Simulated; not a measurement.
Pa4+, 87 electrons, occupied as [Xe] 4f14 5d10 5f2 6s1 6p6 (not the ground configuration). Calculated with a radial shooting solver on a logarithmic mesh with Libxc functionals: scalar-relativistic Kohn-Sham, BLYP, spin-unpolarised, spherical densities, point nucleus.

X-ray form factor f0, the Fourier transform of the density (f0(0) = 87):

sin(theta)/lambda (1/angstrom),f0 (electrons)
0.05,86.136
0.1,83.718
0.15,80.190
0.2,76.092
0.25,71.885
0.3,67.864
0.4,60.781
0.5,54.840
0.6,49.696
0.8,41.255
1,34.865
1.25,28.721
1.5,23.841
2,17.319

The calculation behind this took 0.18 s (wall time) on one thread (processor not recorded).
